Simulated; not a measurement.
`[CH3][Sc]([CH3])[OH]`, one more setting.

```yaml
crystal:
  periodic: [false, false, false]
  atoms:
    - {symbol: C, position_ang: [-1.158765, 1.560134, 0.327151]}
    - {symbol: Sc, position_ang: [-0.450950, -0.376731, 0.059579]}
    - {symbol: C, position_ang: [1.972902, -0.727280, -0.032372]}
    - {symbol: O, position_ang: [-1.516792, -1.969799, -0.840128]}
    - {symbol: H, position_ang: [-1.652086, 2.028041, -0.603564]}
    - {symbol: H, position_ang: [-1.649996, 1.556482, 1.398741]}
    - {symbol: H, position_ang: [-0.471892, 2.127100, 0.905511]}
    - {symbol: H, position_ang: [2.099177, -1.694869, -0.897419]}
    - {symbol: H, position_ang: [2.203989, -1.503813, 0.639013]}
    - {symbol: H, position_ang: [2.141075, 0.330113, -0.132895]}
    - {symbol: H, position_ang: [-2.255276, -2.557817, -0.827975]}
basis:
  gaussian: {orbitals: def2-mTZVP, fitting: {mean_field: def2-universal-jkfit}}
hamiltonian: {xc: {name: r2SCAN0}}
```

```sh
$ dft run in.yaml --threads 4 --pin off --events-out ev --progress --plain --max-ram 10444MiB
```

Output, abridged:

```
Functional definition: r2SCAN0
617 factors; integrals over basis functions are off by at most 8.8e-1 eV
mean field evaluation 1: about -24911.2674 eV, gradient 9.3e1 eV
mean field evaluation 2: about -24616.7210 eV, gradient 3.9e2 eV
mean field evaluation 4: about -24929.2387 eV, gradient 1.6e1 eV
mean field evaluation 8: about -24929.8609 eV, gradient 2.9e-1 eV
mean field evaluation 16: about -24929.8648 eV, gradient 2.1e-4 eV
mean field -24929.86476087 eV, -916.1556318929 hartree, gradient 6.4e-5 eV, S^2 0.000000; 0 other end points of the search recorded, 0 dependent functions left out
reference -24929.86477254 eV, -916.1556323216 hartree; 24, 24 occupied and 92, 92 virtual orbitals, 617 factors
Total energy: -24929.86477254 eV, -916.1556323216 hartree
```

Hardware: 4 threads of an Arm Neoverse V2 on a shared host. Wall time 2 s, peak host memory 0.21 GiB.
